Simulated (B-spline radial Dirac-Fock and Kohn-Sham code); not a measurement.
Conversion-electron coefficients: Ac, 36.9 keV

Z = 89 (actinium), transition energy 36.9 keV. The computed values come from a radial B-spline solver: a Dirac-Hartree-Slater potential of the neutral atom with a Latter tail (no hole, which puts coefficients of high multipoles low close above an edge), finite nucleus with surface currents. The K shell is not open to conversion at this energy. Subshells that would emit electrons below 1 keV are left out.

```tsv
subshell	electron energy (keV)	E1	E3	E5	M1	M4
L1	17.06	0.336	577	113000	43.8	477000
L2	17.82	0.408	30000	1.08e+07	5.05	27900
L3	21.03	0.485	27600	1.19e+07	0.319	1.13e+07
M1	31.90	0.0835	231	128000	10.4	369000
M2	32.24	0.0801	10300	1.02e+07	1.32	26100
M3	32.99	0.101	8890	7.18e+06	0.0830	5.05e+06
M4	33.53	0.0197	890	2.78e+07	0.00953	73800
M5	33.68	0.0235	1450	2.73e+07	0.00511	960000
N1	35.63	0.0228	71.8	51700	2.81	126000
N2	35.82	0.0204	2940	3.54e+06	0.354	9030
N3	36.01	0.0256	2470	2.28e+06	0.0219	1.50e+06
N4	36.23	0.00523	266	9.19e+06	0.00271	24400
N5	36.26	0.00621	434	8.91e+06	0.00143	300000
N6	36.58	0.000192	0.746	198000	4.19e-05	634
N7	36.58	0.000231	0.472	266000	3.41e-05	454
total		1.64	87800	1.25e+08	65.1	2.08e+07
```

Task: For a pure E5 transition, what fraction of decays emits a photon?

Result: 1/(1 + α) = 8.00e-09 with the total α = 1.25e+08; the total includes the outer subshells that are not listed.
